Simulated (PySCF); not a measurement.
This PySCF input asks for the NMR shieldings of `[SiH2](C)P[SiH2]C#CCF`, C₄H₁₀FPSi₂; the geometry comes from GFN2-xTB.

```python
import basis_set_exchange as bse
import numpy as np
from pyscf import gto, dft
from pyscf.prop import nmr

atoms = """
C    -4.087068   -0.819955   -0.013213
Si   -2.764327    0.539622    0.044841
P    -0.795816   -0.458717    0.417453
Si    0.626798    1.227912    0.050609
C     2.305129    0.453946   -0.028927
C     3.365750   -0.117425   -0.063142
C     4.665433   -0.756840   -0.124185
F     5.584347    0.028898   -0.785108
H    -3.942539   -1.481542   -0.863397
H    -4.049891   -1.429106    0.886055
H    -5.082768   -0.393916   -0.088393
H    -2.988370    1.448266    1.174019
H    -2.791435    1.325083   -1.198108
H    -0.680886   -1.010416   -0.842838
H     0.557448    2.128937    1.203665
H     0.404723    1.953526   -1.206269
H     5.059924   -0.927219    0.885638
H     4.604790   -1.704736   -0.673688
"""
names = dict.fromkeys(["C", "Si", "P", "F", "H"], "pcSseg-1")
basis = {el: gto.basis.parse(bse.get_basis(n, elements=[el], fmt="nwchem")) for el, n in names.items()}
mol = gto.M(atom=atoms, basis=basis, charge=0, verbose=0)
mf = dft.RKS(mol, xc="PBE0")
mf.grids.level = 2
mf.grids.alignment = dft.numint.BLKSIZE   # the property module wants whole blocks of grid points
mf.conv_tol = 1e-9
mf.kernel()

calc = nmr.RKS(mf)   # GIAO
C = mf.mo_coeff
Co = C[:, mf.mo_occ > 0]
resp = mf.gen_response(singlet=True, hermi=2)
def vind(x):   # induced exchange potential for any number of trial vectors
    d = np.einsum("pi,xij,qj->xpq", C, 2 * x.reshape(-1, C.shape[1], Co.shape[1]), Co, optimize=True)
    return np.einsum("xpq,pi,qj->xij", resp(d - d.transpose(0, 2, 1)), C, Co, optimize=True).ravel()
mo1, _ = nmr.rhf.solve_mo1(calc, with_cphf=vind)
sigma = calc.kernel(mo1)
for i, s in enumerate(sigma):   # ppm
    print("%2d %-2s %9.2f" % (i, mol.atom_pure_symbol(i), np.trace(s) / 3))
```

Problem. What does it print?

Solution. 
```
 0 C     191.41
 1 Si    399.67
 2 P     627.57
 3 Si    421.28
 4 C      92.12
 5 C      74.52
 6 C     113.07
 7 F     419.68
 8 H      31.40
 9 H      31.36
10 H      31.26
11 H      27.52
12 H      27.16
13 H      31.17
14 H      27.11
15 H      26.80
16 H      26.34
17 H      26.36
```

These numbers come from an equivalent density-fitted implementation of the same equations, which agrees with the script to about 0.01 ppm for H and up to a few tenths of a ppm for heavy atoms, so last digits may differ.

Size and cost of the density-fitted run: 207 basis functions, 70 s wall time on 1 thread of an Arm Neoverse N1, shared host; peak memory 0.92 GiB.
